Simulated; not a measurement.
Reactions of `[NH2][SnH]([OH])[Cl]`.

Isolated molecules relaxed with PBE0-D4/def2-TZVP; ΔE leaves out vibrations. CCSD(T)/CBS is the MP2 limit (def2-TZVPP, def2-QZVPP) plus CCSD(T) − MP2 in def2-TZVPP, frozen cores. This one scheme is used for every species. Elements past krypton have def2 core potentials. For Sb, Sn, Y outer-core shells are correlated without core-valence functions, which leaves a few kJ/mol of doubt a bond. Each species was taken in one conformer, which may not be the lowest.

Task: Order these by ΔE at CCSD(T)/CBS, lowest first. (Best estimate.)
A. `[NH2][SnH]([OH])[Cl]` + `[OH][Y]([F])[F]` → `[OH][SnH]([OH])[Cl]` + `[NH2][Y]([F])[F]`
B. `[NH2][SnH]([OH])[Cl]` + `CC[SiH2]F` → `[CH3][SnH]([NH2])[Cl]` + `OC[SiH2]F`
C. `[NH2][SnH]([OH])[Cl]` + `COB(F)OC` → `C[O][SnH]([OH])[Cl]` + `COB(N)F`
D. `[NH2][SnH]([OH])[Cl]` + `CBNC` → `[NH2][SnH2][OH]` + `CNB(C)Cl`
E. `[NH2][SnH]([OH])[Cl]` + `CC1=CB1` → `[CH3][SnH]([NH2])[OH]` + `ClC1=CB1`
F. `[NH2][SnH]([OH])[Cl]` + `[SiH3][SbH2]` → `[NH2][SnH2][Cl]` + `[OH][SbH][SiH3]`

Result: C (+6.4 kJ/mol), D (+20.5 kJ/mol), F (+42.6 kJ/mol), A (+53.7 kJ/mol), B (+106.7 kJ/mol), E (+141.1 kJ/mol).

Largest T1 diagnostic: 0.015, for `[OH][Y]([F])[F]`.

Wall-clock times of runs on species here: PBE0-D4/def2-TZVP vibrational analysis (15 runs), 34 s to 3.6 min each. They ran on 2 to 4 threads of various AMD EPYC and Arm Neoverse processors (where recorded), plus one NVIDIA H100 GPU for one of the runs. Some shared hosts and GPUs; development build.
